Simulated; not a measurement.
The gradient vanishes at this geometry of [Hf(OH)3]+ (point group C3v).

```xyz
7

Hf     0.2673     0.5626     0.3864
O      1.6892    -0.2225    -0.5641
H      2.2285    -0.7878    -1.1369
O     -0.4903    -0.6685     1.5913
H     -0.9323    -1.4339     1.9881
O     -1.0375     1.2302    -0.7940
H     -1.7251     1.3198    -1.4706
```
Charge +1, spin multiplicity 1.

**Question.** A frequency calculation with PBE/def2-TZVP with def2 ECPs, unrestricted follows. What does it show?

**Answer.** Minimum. Modes (cm⁻¹): 128, 188, 188, 188, 330, 330, 466, 467, 510, 737, 737, 770, 3778, 3778, 3789. No other multiplicity that converged ends lower. At this point <S²> = 0.00. Spin–orbit coupling is left out, which matters for heavy atoms.
